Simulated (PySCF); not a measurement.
At(CH3)F2 at several levels of theory

Computed with PySCF 2.14.0 (density fitting, no spin-orbit coupling) at the geometry relaxed with PBE:

```xyz
7
At(CH3)F2 (singlet)
At   -0.3635    0.0000   -0.3146
C     1.8668    0.0000   -0.6479
H     2.0401    0.0000   -1.7368
H     2.2039    0.9302   -0.1599
H     2.2039   -0.9302   -0.1599
F    -0.2129    2.1256   -0.3319
F    -0.2129   -2.1256   -0.3319
```

| level | basis | state | HOMO (eV) | gap (eV) | charge on At1 (e) | dipole about the centre of mass (D) | largest force component (eV/Å) |
| --- | --- | --- | --- | --- | --- | --- | --- |
| PBE | At def2-SVP with ECP60, C def2-SVP, H def2-SVP, F def2-SVP | singlet | -5.96 | 3.33 | 0.83 | 1.03 | 0.03 |
| CAM-B3LYP | the same | singlet | -8.85 | 8.03 | 0.91 | 1.24 | 0.63 |
| B3LYP | the same | singlet | -7.24 | 5.16 | 0.90 | 1.18 | 0.27 |
| BLYP | the same | singlet | -5.79 | 3.28 | 0.83 | 1.02 | 0.38 |
| PBE | At def2-TZVP with ECP60, C def2-TZVP, H def2-TZVP, F def2-TZVP | singlet | -6.45 | 3.59 | 0.83 | 1.31 | 0.43 |

Charges are Mulliken's, which hang on the basis. The relaxation used the grid (50, 194), these runs (75, 302) or, all-electron (x2c bases, spin-free X2C Hamiltonian), (99, 590).

**Question.** What does r2SCAN with At def2-SVP with ECP60, C def2-SVP, H def2-SVP, F def2-SVP give here?

**Answer.** state singlet, HOMO (eV) -6.41, gap (eV) 3.88, charge on At1 (e) 0.89, dipole about the centre of mass (D) 1.20, largest force component (eV/Å) 0.29. Time: 5.5 s on 2 threads of Arm Neoverse V1, on a shared host, from an already converged density.

In the first row's basis the gap widens with exact exchange: 3.3 to 3.9 eV for BLYP, PBE, r2SCAN (none); 5.2 eV for B3LYP (a fixed share); 8.0 eV for CAM-B3LYP (rising or full at long range).

A frequency check found unstable modes (1, the lowest at -26 cm⁻¹), so the relaxed geometry is a saddle point, or these are noise.
